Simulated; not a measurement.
Reactions of ClFH3NSn (`[NH2][SnH]([F])[Cl]`).

Program: an electronic-structure code. Geometries: PBE0-D4/def2-TZVP. ΔE: electronic, gas phase. CCSD(T)/CBS is the MP2 limit (def2-TZVPP, def2-QZVPP) plus CCSD(T) − MP2 in def2-TZVPP, frozen cores. This one scheme is used for every species, atoms too. No spin–orbit coupling; open shells (•) take unrestricted orbitals. Spin–orbit coupling would lower the free atoms: a little for F. Elements past krypton have def2 core potentials. For Br, Ge, Sn outer-core shells are correlated without core-valence functions, so the limit isn't a true one: a few kJ/mol of doubt a bond, and 10 to 20 or more in all where bonds break to atoms. Scalar relativity is left out up to krypton. One conformer a species, not always the lowest.

Q: Order these by ΔE at CCSD(T)/CBS, lowest first. (An estimate is asked.)
A. `[NH2][SnH]([F])[Cl]` + silanol → `[NH2][SnH]([F])[O][SiH3]` + HCl
B. `[NH2][SnH]([F])[Cl]` + `[Cl][Ge][Br]` → `[F][SnH]([Cl])[Br]` + `[NH2][Ge][Cl]`
C. `[NH2][SnH]([F])[Cl]` + ethane → `C[CH2][SnH]([F])[Cl]` + NH₃
D. `[NH2][SnH]([F])[Cl]` + H₂O → `[NH2][SnH]([OH])[Cl]` + H–F
E. `[NH2][SnH]([F])[Cl]` → F• + `[NH2][SnH][Cl]`•
F. `[NH2][SnH]([F])[Cl]` + CH₄ → `[CH3][SnH]([NH2])[F]` + HCl
G. `[NH2][SnH]([F])[Cl]` + H₂S → `[F][SnH]([SH])[Cl]` + NH₃
H. `[NH2][SnH]([F])[Cl]` + `C[NH][Al]([OH])[SH]` → `C[NH][SnH]([F])[Cl]` + `[NH2][Al]([OH])[SH]`

A: G (-56.3 kJ/mol), B (-39.6 kJ/mol), H (-2.7 kJ/mol), C (+10.1 kJ/mol), D (+30.6 kJ/mol), A (+43.2 kJ/mol), F (+107.9 kJ/mol), E (+504.6 kJ/mol).

Largest T1 diagnostic: 0.017, for `[NH2][SnH][Cl]`•.

Wall times of runs on species here (2 to 11 atoms): PBE0-D4/def2-TZVPP single point (21 runs), 0.15 to 5.5 s each; PBE0-D4/def2-TZVP vibrational analysis (19 runs), 0.8 s to 10 min each. They ran on 2 to 4 threads of various AMD EPYC and Arm Neoverse processors (where recorded). Some hosts were shared with other jobs. The program was a development build.
